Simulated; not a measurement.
B II, 4 electrons, occupied as [He] 2s2. All-electron calculation, non-relativistic Kohn-Sham, exchange-only B88, spin-polarised, spherical densities, point nucleus. Program: a radial shooting solver on a logarithmic mesh with Libxc functionals.

Local quantities along the radius. ELF = 1/(1 + alpha^2) is the electron localisation function; alpha = (tau - tau_W)/tau_unif compares the Pauli kinetic energy density with that of the uniform gas (summed over spins); r v_xc is r times the local exchange-correlation potential of spin up (hartree bohr); s = |grad rho|/(2 (3 pi^2)^(1/3) rho^(4/3)) is the reduced gradient; 4 pi r^2 rho is in e/bohr.

r (bohr),ELF,alpha,r v_xc,s,4 pi r^2 rho
0.01692,1.000,3.225e-06,-0.1066,0.4109,0.2229
0.02083,1.000,5.119e-06,-0.1209,0.4160,0.3248
0.02545,1.000,8.064e-06,-0.1371,0.4222,0.4626
0.03133,1.000,0.00001310,-0.1571,0.4301,0.6610
0.03858,1.000,0.00002163,-0.1805,0.4400,0.9318
0.0475,1.000,0.00003642,-0.2078,0.4525,1.292
0.05848,1.000,0.00006284,-0.2389,0.4682,1.755
0.072,1.000,0.0001117,-0.2739,0.4883,2.325
0.08864,1.000,0.0002060,-0.3122,0.5139,2.988
0.1091,1.000,0.0003973,-0.3528,0.5472,3.698
0.1333,1.000,0.0007872,-0.3923,0.5889,4.351
0.1641,1.000,0.001713,-0.4312,0.6468,4.880
0.2021,1.000,0.004051,-0.4645,0.7256,5.119
0.2488,1.000,0.01062,-0.4875,0.8359,4.950
0.3063,0.999,0.03158,-0.4953,0.9938,4.335
0.3771,0.988,0.1093,-0.4840,1.222,3.371
0.4643,0.835,0.4443,-0.4539,1.536,2.293
0.5717,0.212,1.927,-0.4152,1.825,1.393
0.6983,0.033,5.391,-0.3842,1.564,0.9006
0.8597,0.048,4.465,-0.3297,0.6295,0.8110
1.059,0.463,1.078,-0.4662,0.3174,0.9963
1.303,0.972,0.1708,-0.5523,0.5015,1.190
1.605,0.999,0.02454,-0.5668,0.7919,1.175
1.976,1.000,0.003174,-0.5422,1.171,0.9175
2.432,1.000,0.0003396,-0.4822,1.748,0.5511
2.995,1.000,0.00002718,-0.4020,2.765,0.2463
3.658,1.000,1.641e-06,-0.3247,4.681,0.08237
4.504,1.000,5.286e-08,-0.2538,9.114,0.01778
5.545,1.000,8.723e-10,-0.1922,20.69,0.002372
6.827,1.000,6.794e-12,-0.1416,56.75,0.0001767

On this mesh the ELF has minima near r = 0.77 bohr, which separate the shells.

Time and hardware: the calculation behind this needed 0.06 s on one thread of Intel Xeon Platinum 8488C. The host was shared with other jobs.
